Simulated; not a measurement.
Abridged output of a molecular run:

```
Functional definition: HF
  name "HF"
  cite "Fock, Z. Phys. 61, 126 (1930) doi:10.1007/BF01340294"
  parent pbe
  exchange = exact_x
  correlation = 0
1884 factors; integrals over basis functions are off by at most 1.2e-3 eV
mean field evaluation 1: about -68591.3040 eV, gradient 4.9e1 eV
mean field evaluation 2: about -68591.5484 eV, gradient 4.9e1 eV
mean field evaluation 4: about -68596.7556 eV, gradient 5.6e0 eV
mean field evaluation 8: about -68596.8496 eV, gradient 2.4e-1 eV
mean field evaluation 16: about -68596.8502 eV, gradient 2.1e-6 eV
mean field -68596.85023023 eV, -2520.8877493460 hartree, gradient 2.1e-6 eV, S^2 0.000000; 0 other end points of the search recorded, 0 dependent functions left out
17 core orbitals not correlated: weight in the atoms' cores, before any rotation towards them, 1.000 or more for the frozen orbitals, at most 0.000 for the correlated occupied ones
reference -68596.85023023 eV, -2520.8877493460 hartree; 21, 21 occupied and 285, 285 virtual orbitals, 1884 factors
second order -26.67815032 eV of doubles, -0.00000000 eV of singles
cycle   1  -27.21863775 eV  change   -5.4e-1 eV  update   1.2e-1
cycle   2  -27.96238615 eV  change   -7.4e-1 eV  update   3.4e-2
cycle   3  -28.10392946 eV  change   -1.4e-1 eV  update   1.6e-2
cycle   4  -28.09265349 eV  change    1.1e-2 eV  update   3.5e-3
cycle   5  -28.09178057 eV  change    8.7e-4 eV  update   1.4e-3
cycle   6  -28.09196368 eV  change   -1.8e-4 eV  update   3.6e-4
cycle   7  -28.09179324 eV  change    1.7e-4 eV  update   1.5e-4
cycle   8  -28.09178429 eV  change    8.9e-6 eV  update   5.0e-5
perturbative correction -1.01004841 eV, -0.0371185943 hartree
Total energy: -68625.95206293 eV, -2521.9572219716 hartree
```

Its atoms:

Z-matrix (Å, degrees):
```
C
Si 1 1.863
H 1 1.094 2 110.5
H 1 1.093 2 111.1 3 119.8
H 1 1.093 2 110.8 3 -119.8
O 2 1.635 1 111.7 3 178.6
H 2 1.488 1 110.0 3 58.9
H 2 1.496 1 109.0 3 -59.7
Ge 6 1.781 2 132.8 1 89.4
C 9 1.941 6 107.9 2 88.4
H 9 1.544 6 108.0 2 -32.7
H 9 1.537 6 105.3 2 -151.0
H 10 1.092 9 110.5 6 177.9
H 10 1.091 9 109.9 6 -62.0
H 10 1.091 9 109.8 6 57.8
```

**Question.** Which basis set was used?
A. cc-pV(D+d)Z
B. def2-TZVPP
C. def2-SVPD
D. def2-TZVPPD

**Answer.** B. It gives 323 functions.

**Question.** Write the keys of the input that set method, charge and spin (a neutral closed shell needs none for the last two).

**Answer.** 
```yaml
correlation: {method: ccsd_t}
```

Wall-clock time of a run on this molecule (15 atoms): CCSD(T)/def2-TZVPP single point, 16 s. It ran on one NVIDIA H100 GPU, with 2 threads of AMD EPYC 7R13. The host and GPU were shared, so the time is rough. The program was a development build.
